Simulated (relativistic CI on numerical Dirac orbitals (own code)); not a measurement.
Slater and spin-orbit integrals, Ds⁶⁹⁺

These numbers are calculated, not measured: Dirac-Coulomb-Breit CI, orbitals from a KLI potential per configuration, a model potential for QED, unscaled Slater integrals (own radial code, finite nucleus).

Slater integrals F^k, G^k are unscaled and averaged over j, outside the closed core [Ar] 3d10; ζ comes from projecting the Hamiltonian with its Breit term on Σ l·s of the shell.

- 4s2 4p6 4d5: F^2(4d,4d) = 410950, F^4(4d,4d) = 279840, ζ(4d) = 463080 cm⁻¹; <r>(4d) = 0.2408, <r^2>(4d) = 0.06651 (bohr units).
- 4s2 4p6 4d4 4f: F^2(4d,4d) = 410760, F^4(4d,4d) = 279720, ζ(4d) = 462710, F^2(4d,4f) = 416880, F^4(4d,4f) = 269330, G^1(4d,4f) = 393580, G^3(4d,4f) = 281030, G^5(4d,4f) = 209470, ζ(4f) = 104380 cm⁻¹; <r>(4d) = 0.2409, <r^2>(4d) = 0.06658, <r>(4f) = 0.2195, <r^2>(4f) = 0.05423 (bohr units).
- 4s2 4p5 4d6: ζ(4p) = 4.3352e+06, F^2(4d,4d) = 410920, F^4(4d,4d) = 279820, F^2(4p,4d) = 410050, G^1(4p,4d) = 499830, G^3(4p,4d) = 320300, ζ(4d) = 462370 cm⁻¹; <r>(4p) = 0.238, <r^2>(4p) = 0.06474, <r>(4d) = 0.2408, <r^2>(4d) = 0.06652 (bohr units).

(1) Give the Racah parameters of the d shell in 4s2 4p6 4d5.

Averages of the first 9 configurations, taken without configuration mixing, which lowers the lowest level and can move excited configurations by several eV; other configurations of the list can lie among them:

```csv
Configuration,Parity,States,Average energy above the lowest level (eV)
4s2 4p6 4d5,even,252,290.5
4s2 4p6 4d4 4f,odd,2940,739.5
4s2 4p5 4d6,odd,1260,973.9
4s 4p6 4d5 4f,odd,7056,2190.0
4p6 4d7,even,120,3208.2
4p5 4d8,odd,270,3886.8
4s2 4p6 4d3 5s2,even,120,3029.5
4s2 4p6 4d2 4f 5s2,odd,630,3476.2
4s 4p6 4d3 4f 5s2,odd,3360,4930.3
```

Results:

(1) B = F²/49 − 5F⁴/441 = 5214 cm⁻¹ and C = 35F⁴/441 = 22210 cm⁻¹.

Timing: the calculation behind this took 1.9 s of wall time on one thread of Arm Neoverse N1. The host was shared with other jobs, which can slow a run.
